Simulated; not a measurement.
`[CH3][Ga]([SH])[SH]` + `[SiH3][GeH2][Cl]` → `[CH3][Ga]([SiH3])[SH]` + `[SH][GeH2][Cl]`  (redistribution)

Isolated molecules relaxed with PBE0-D4/def2-TZVP; ΔE leaves out vibrations. CCSD(T)/CBS is the MP2 limit (def2-TZVPP, def2-QZVPP) plus CCSD(T) − MP2 in def2-TZVPP, frozen cores. Functionals use def2-TZVPP. B3LYP here is the variant with VWN-RPA as its local correlation; programs differ in this. For Ga, Ge outer-core shells are correlated without core-valence functions, which leaves a few kJ/mol of doubt a bond. Scalar relativity is left out up to krypton. Each species was taken in one conformer, which may not be the lowest.

Task: Is it downhill or uphill in electronic energy at CCSD(T)/CBS, and by how much? (Estimate.)

Result: the program gave: Uphill: ΔE = +46.3 kJ/mol.

Task: What do these levels give: r2SCAN-D4, PBE0-D4, B3LYP-D4, ωB97M-V, PBE, PBE0, MP2/def2-TZVPP, SCS-MP2/def2-TZVPP, CCSD(T)/def2-TZVPP, MP2/def2-QZVPP, SCS-MP2/def2-QZVPP, CCSD/CBS(def2)? (Best estimate.)

Result: the program gave: r2SCAN-D4 44.0, PBE0-D4 42.5, B3LYP-D4 43.2, ωB97M-V 43.8, PBE 39.3, PBE0 42.3, MP2/def2-TZVPP 46.0, SCS-MP2/def2-TZVPP 45.4, CCSD(T)/def2-TZVPP 44.4, MP2/def2-QZVPP 47.0, SCS-MP2/def2-QZVPP 46.3, CCSD/CBS(def2) 47.1 kJ/mol.

Largest T1 diagnostic among the species: 0.013.

In def2-TZVPP, CCSD(T) changes the Hartree–Fock value by −4.8 kJ/mol (the triples alone add −0.8 kJ/mol) and MP2 changes it by −3.2 kJ/mol.

Wall times of runs on species here (6 to 11 atoms): PBE0-D4/def2-TZVPP single point (4 runs), 2.8 to 6.5 s each; B97M-V/def2-TZVPP single point (3 runs), 6 to 20 s each; MP2/def2-QZVPP single point (4 runs), 12 to 39 s each; PBE0-D4/def2-TZVP vibrational analysis (3 runs), 61 s to 3.4 min each. They ran on 2 to 4 threads of Arm Neoverse V2 or Intel Xeon Platinum 8175M (where recorded). Some hosts were shared, so the times are rough. The program was a development build.
